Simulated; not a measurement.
Consider the ligand exchange at a B–C bond: `C=CCB(Cl)Cl` + `N=C=O` → `O=C=NB(Cl)Cl` + propene.

Gas-phase electronic energies from the program, PBE0-D4/def2-TZVP geometries. CCSD(T)/CBS is the MP2 limit (def2-TZVPP, def2-QZVPP) plus CCSD(T) − MP2 in def2-TZVPP, frozen cores. This one scheme is used for every species. Functionals use def2-TZVPP. One conformer a species, not always the lowest.

```
           level  ΔE (kJ/mol)
          PBE-D4        -88.4
          B2PLYP        -95.9
CCSD(T)/def2-SVP        -99.2
   HF/def2-TZVPP       -104.6
```

Question: What does CCSD(T)/CBS give? (Best estimate.)

Answer: the program gave: -85.8 kJ/mol. The listed levels differ from it by -2.6, -10.1, -13.4, -18.8 kJ/mol.

Largest T1 diagnostic among the species: 0.018.

The D4 term adds +5.3 kJ/mol with B3LYP and +3.1 kJ/mol with PBE0; it sums over pairs of atoms, weighted by their polarisabilities, and B3LYP, whose exchange is more repulsive, gets the larger term. Leaving LDA and LC-ωPBE aside and taking each functional with its dispersion term where it has one, the values, not all of them listed here, spread over 9.3 kJ/mol, from BHLYP-D4 to revPBE-D4. At CCSD(T), def2-SVP lies −13.4 kJ/mol from the extrapolated value and def2-TZVPP −1.6 kJ/mol.

B3LYP here is the variant with VWN-RPA as its local correlation; programs differ in this.

CCSD(T)/CBS has its own doubt, a few kJ/mol and more with outer-core shells, so smaller differences from it don't rank the levels.

Wall-clock times of runs on species here (4 to 11 atoms): revPBE-D4/def2-TZVPP single point (4 runs), 0.8 to 2.4 s each on 2 to 4 threads; LC-wPBE/def2-TZVPP single point, 1.6 s on 4 threads; CCSD(T)/def2-QZVPP single point, 28 s on 2 threads; PBE0-D4/def2-TZVP vibrational analysis (4 runs), 16 s to 3.2 min each on 2 to 4 threads. The processor was Arm Neoverse V2 (where recorded). Some hosts were shared, so the times are rough. The program was a development build.
